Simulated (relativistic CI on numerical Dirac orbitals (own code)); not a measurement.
**Sensitivity of the levels of Mt²³⁺ to α and to the nuclear radius**

These numbers are calculated, not measured: Dirac-Coulomb-Breit CI, separate exchange-only KLI orbitals for each configuration, derivatives by finite differences, unscaled Slater integrals, QED left out (own radial code, finite nucleus).

Configuration list (outside the closed core [Xe] 4f14 5d10 6s2): 5f⁶, 5f⁵7s, 5f⁴7s². The list is cut by size and lacks configurations that can hold low levels.

With x = (α/α₀)² − 1 an excitation energy changes as ω = ω₀ + qx; K = 2q/ω₀ is the relative enhancement. Terms are leading LS components, so labels can repeat. The field-shift factor is F = δν/δ⟨r²⟩ for the transition from the lowest level.

Lowest level 5f⁶ ⁵D0.

```csv
Level,ω₀ (cm⁻¹),q (cm⁻¹),K,F (GHz/fm²)
5f⁶ ⁵D1,31521.8,39950,2.53,30.6
5f⁶ ⁷F2,51329.7,55770,2.17,43.7
5f⁶ ⁷F3,62721.6,58480,1.86,47.1
5f⁶ ³H6,62907.1,38560,1.23,34.1
5f⁶ ⁷F4,70520.3,59660,1.69,48.9
5f⁶ ⁷F5,73846.5,56430,1.53,47.3
5f⁶ ⁷F0,75263.3,76080,2.02,60.3
5f⁶ ³F2,89594.4,59320,1.32,51.3
5f⁶ ⁷F6,91214.4,78390,1.72,64.1
5f⁶ ³G3,95450.9,66930,1.4,57.1
5f⁶ ⁷F1,95609.3,84130,1.76,68.4
5f⁶ ⁷F4,101932.6,71040,1.39,60.7
5f⁶ ⁷F5,103823.0,75480,1.45,63.9
```

At this charge energies of transitions that change n are usually good to better than 1 %, and those within a shell (Δn = 0) to a few per cent. Terms inside the open d or f shell come out 10 to 20 % too wide with unscaled integrals.
